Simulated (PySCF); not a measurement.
Species: C6H9NO.
SMILES with atom numbers: `[CH3:1][CH:2]([CH3:3])[C:4](=[O:5])[CH2:6][C:7]#[N:8]` (hydrogens: H9, H10, H11 on C1; H12 on C2; H13, H14, H15 on C3; H16, H17 on C6)

The geometry is computed with GFN2-xTB (gas phase).

Problem. What internal coordinates does the optimisation give?

Solution. 
| bond | length (bohr) |
| --- | --- |
| C1–C2, C2–C3 | 2.892 |
| C2–C4 | 2.864 |
| C4=O5 | 2.266 |
| C4–C6 | 2.897 |
| C6–C7 | 2.718 |
| C7≡N8 | 2.160 |
| C1–H9 and 5 like bonds | 2.055 |
| C2–H12 | 2.069 |
| C6–H16, C6–H17 | 2.065 |

Bonds in one row agree within 0.02 bohr and their mean is given. A selection of angles:
| angle | degrees |
| --- | --- |
| C1–C2–C3 | 110.7 |
| C1–C2–C4 | 107.6 |
| C3–C2–C4 | 110.2 |
| C2–C4–O5 | 124.3 |
| C2–C4–C6 | 114.5 |
| O5–C4–C6 | 121.2 |
| C4–C6–C7 | 109.8 |
| C6–C7–N8 | 179.1 |

Torsions: C1–C2–C4–O5 -89° (synclinal); C2–C4–C6–C7 64° (synclinal). The mirror-image conformer, all signs reversed, is as good.

Of the pairs four or more bonds apart, C7···H12 is among the closest relative to their van der Waals radii: 2.58 Å, 89 % of the sum of Bondi's values. The 5 C–C bonds span 1.438 Å (C6–C7, drawn single) to 1.535 Å (C1–C2, drawn single), a spread of 0.097 Å.

Point group: C1 (no symmetry element, even within 0.4 Å). Whether it is a minimum is left open (no frequencies). One conformer, not necessarily the lowest.

Run time: the PBE0/pcSseg-1 NMR shielding run behind this (17 atoms in its input) took 20 s of wall time on one thread of Arm Neoverse V2, with a peak memory of 0.82 GiB. The host was shared with other jobs.
